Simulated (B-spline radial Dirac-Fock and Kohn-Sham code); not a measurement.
## Photoelectron lines of Bh⁺ at 2350 eV

System: Bh⁺ in the configuration 1s2 2s2 2p6 3s2 3p6 3d10 4s2 4p6 4d10 4f14 5s2 5p6 5d10 5f14 6s2 6p6 6d4 7s2 (predicted ground configuration).

Input file task.json (cfg lists n, l and occupation; rrms is the nuclear radius in fm):

```json
{"items": [{
  "Z": 107,
  "q": 1,
  "cfg": [[1, 0, 2], [2, 0, 2], [2, 1, 6], [3, 0, 2], [3, 1, 6], [3, 2, 10], [4, 0, 2], [4, 1, 6], [4, 2, 10], [4, 3, 14], [5, 0, 2], [5, 1, 6], [5, 2, 10], [5, 3, 14], [6, 0, 2], [6, 1, 6], [6, 2, 4], [7, 0, 2]],
  "A": 270,
  "rrms": 5.9733,
  "do": ["binding", "quiet", "photo"],
  "hv": [29.3, 36.5, 38.9, 54.7, 108.0, 116.0, 213.0, 433.0, 625.0, 875.0, 1050.0, 1380.0, 2090.0, 2350.0, 2720.0, 4080.0, 5880.0, 33400.0, 42100.0, 55900.0, 60900.0, 95900.0, 146000.0, 147000.0]
}]}
```

Launch: `python xray_run.py task.json out`

Calculated with a radial atomic solver, using Dirac-Hartree-Slater photoionisation with all multipoles and Dirac-Fock thresholds. The asymmetry parameter β is from the dipole term alone. Kinetic energies are from the vacuum level. Open shells are spread statistically over j, without multiplet splitting.

```csv
subshell,electrons,binding (eV),kinetic (eV),σ (kb),β
4p1/2,2,2324.2,25.76,9.43,-0.97
4p3/2,4,1762.2,587.8,75.5,0.54
4d3/2,4,1406.5,943.5,110,0.50
4d5/2,6,1311.3,1038.7,166,0.96
4f5/2,6,842.3,1507.7,195,0.93
4f7/2,8,815.6,1534.4,244,0.96
5s,2,648.5,1701.5,6.37,1.06
5p1/2,2,548.0,1802.0,5.12,1.13
5p3/2,4,396.2,1953.8,24.0,1.15
5d3/2,4,248.6,2101.4,27.0,1.01
5d5/2,6,226.2,2123.8,39.0,1.34
5f5/2,6,54.37,2295.6,25.7,1.12
5f7/2,8,50.38,2299.6,31.7,1.13
6s,2,118.8,2231.2,1.55,1.15
6p1/2,2,83.26,2266.7,1.15,1.28
6p3/2,4,54.39,2295.6,4.22,1.23
6d3/2,1.6,17.51,2332.5,1.05,1.08
6d5/2,2.4,15.98,2334.0,1.40,1.39
7s,2,16.69,2333.3,0.204,1.16
```

Branching ratios of the spin-orbit partners (statistical value in brackets): 4p 8.00 (2.00), 4d 1.51 (1.50), 4f 1.26 (1.33), 5p 4.68 (2.00), 5d 1.44 (1.50), 5f 1.24 (1.33), 6p 3.68 (2.00), 6d 1.33 (1.50).

Run: 9.0 s of CPU time on 1 thread of Intel(R) Xeon(R) 6975P-C (shared host), peak memory 0.55 GiB.
